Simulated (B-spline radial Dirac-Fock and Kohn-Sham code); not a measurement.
**Subshell cross sections of Ra⁷⁺, photon energy 222 eV**

System: radium as Ra⁷⁺, configuration [Xe] 4f14 5d10 6s2 6p1.

The run's input, task.json:

```json
{"items": [{
  "Z": 88,
  "q": 7,
  "cfg": [[1, 0, 2], [2, 0, 2], [2, 1, 6], [3, 0, 2], [3, 1, 6], [3, 2, 10], [4, 0, 2], [4, 1, 6], [4, 2, 10], [4, 3, 14], [5, 0, 2], [5, 1, 6], [5, 2, 10], [6, 0, 2], [6, 1, 1]],
  "A": 226,
  "rrms": 5.7211,
  "do": ["binding", "quiet", "photo"],
  "hv": [40.81, 196.0, 222.0, 400, 800, 899.0, 1000, 4120.0, 5414.7, 16200.0, 17479.3, 19400.0, 68100.0, 100000, 136000.0, 200000]
}]}
```

Run with: `python xray_run.py task.json out`

These are calculated numbers from a B-spline atomic structure program; the model is a relativistic central-field model (Hartree-Slater potential of the initial state, Latter tail, multipole expansion of the photon field, Dirac-Fock thresholds). The asymmetry parameter β is from the dipole term alone. Kinetic energies are from the vacuum level. Open shells are spread statistically over j, without multiplet splitting.

The last column is dσ/dΩ = σ/(4π) · [1 − (β/2) P₂(cos θ)] at θ = 0° from the beam of unpolarised light.

```
subshell  electrons  binding (eV)  kinetic (eV)  σ (kb)      β  dσ/dΩ (kb/sr)
   5d3/2          4         161.3         60.67     113   0.81           5.39
   5d5/2          6         155.7         66.34     156   0.10           11.8
      6s          2         111.8         110.2    33.3   1.25          0.994
   6p1/2       0.33         96.31         125.7    4.81   0.01          0.381
   6p3/2       0.67         88.21         133.8    15.5  -0.05           1.26
```

Branching ratios of the spin-orbit partners (statistical value in brackets): 5d 1.37 (1.50), 6p 3.21 (2.00).
